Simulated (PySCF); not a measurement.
Compound: C4H10N2O2Si.
Z-matrix (Å and degrees, GFN2-xTB geometry), rows numbered from 1:
```
C 
C   1  1.3331
C   2  1.4771  1  121.43
N   3  1.2568  2  126.31  1   178.39
O   2  1.3408  1  125.21  3   179.88
Si  5  1.6200  2  131.47  1    -8.32
N   6  1.7241  5  109.11  2   -65.06
O   6  1.6117  5   99.01  2   178.06
C   8  1.3898  6  126.53  5   176.29
H   1  1.0738  2  120.70  3     0.82
H   1  1.0746  2  121.65  3   179.97
H   3  1.0856  2  115.88  1    -1.35
H   4  1.0219  3  113.10  2     0.12
H   6  1.4669  5  111.23  2    61.88
H   7  1.0060  6  119.93  5    49.56
H   7  1.0058  6  120.32  5  -167.68
H   9  1.0901  8  108.19  6   178.62
H   9  1.0929  8  110.92  6    58.91
H   9  1.0926  8  110.90  6   -61.65
```

Computed at PBE0/pcSseg-1 (PySCF, non-relativistic), with Q(14N) = 0.02044 b, Q(17O) = −0.0256 b: N4, 14N (I = 1): χzz = -4.995 MHz, η = 0.544; O5, 17O (I = 5/2): χzz = -9.431 MHz, η = 0.177; N7, 14N (I = 1): χzz = -4.635 MHz, η = 0.339; O8, 17O (I = 5/2): χzz = -10.26 MHz, η = 0.462.

Find the zero-field quadrupole resonance frequencies of 14N at N4.

From ν± = (3/4)|χ|(1 ± η/3) and ν0 = |χ|η/2: ν+ 4.426 MHz, ν− 3.067 MHz, ν0 1.359 MHz (imine nitrogen).

Find the zero-field quadrupole resonance frequencies of 17O at O5.

From the eigenvalues of H = χ/[4I(2I − 1)] × [3Iz² − I(I + 1) + η(Ix² − Iy²)], steps between neighbouring levels, labelled as for η = 0: ±1/2↔±3/2 1.462 MHz, ±3/2↔±5/2 2.812 MHz (silyl ether oxygen).

Find the zero-field quadrupole resonance frequencies of 14N at N7.

From ν± = (3/4)|χ|(1 ± η/3) and ν0 = |χ|η/2: ν+ 3.869 MHz, ν− 3.084 MHz, ν0 0.785 MHz (silicon-bound nitrogen).

Where would the pure quadrupole (NQR) lines of 17O at O8 fall for the rigid, isolated species?

From the eigenvalues of H = χ/[4I(2I − 1)] × [3Iz² − I(I + 1) + η(Ix² − Iy²)], steps between neighbouring levels, labelled as for η = 0: ±1/2↔±3/2 1.862 MHz, ±3/2↔±5/2 2.964 MHz (silyl ether oxygen).

In a crystal, neighbours and librations shift these lines. GFN2-xTB bond lengths can be off by several hundredths of an ångström, more for odd bonds, and the gradients follow them. A larger basis could move these couplings by a tenth or more.

One conformer stands for the species.

Run time: the PBE0/pcSseg-1 NMR shielding run behind this (19 atoms in its input) took 53 s (wall time) on one thread of Arm Neoverse V1, with a peak memory of 0.93 GiB. The host was shared, so the time is rough.
